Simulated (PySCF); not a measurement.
HfO, singlet, geometry from GFN2-xTB (such geometries of metal compounds can be far from the true shape) (core potentials on Hf).

The PySCF input:
```python
from pyscf import gto, scf, dft, solvent

mol = gto.M(
    atom='''
Hf   -0.00000000   -0.00000000   -0.17306247
O     0.00000000    0.00000000    1.55756225
''',
    basis='def2-svpd',
    ecp={'Hf': 'def2-svpd'},
    verbose=4,
)

mf = dft.RKS(mol)
mf.xc = 'm062x'
mf = mf.PCM()
mf.with_solvent.method = 'IEF-PCM'
mf.with_solvent.eps = 4.7113
mf.with_solvent.vdw_scale = 1.0
mf.kernel()
```

Problem. Estimate the dipole moment that M062X/def2-SVPD, IEF-PCM(chloroform) (PySCF) returns for this input.

Solution. 5.97 D

Problem. What number of basis functions does M062X/def2-SVPD, IEF-PCM(chloroform) give?

Solution. 58

Problem. Predict the Mulliken (on the basis functions themselves) charges in atom order from M062X/def2-SVPD, IEF-PCM(chloroform).

Solution. Hf1 0.68, O2 -0.68

Problem. What is the computed nuclear repulsion energy (M062X/def2-SVPD, IEF-PCM(chloroform))?

Solution. 29.3541 Eh
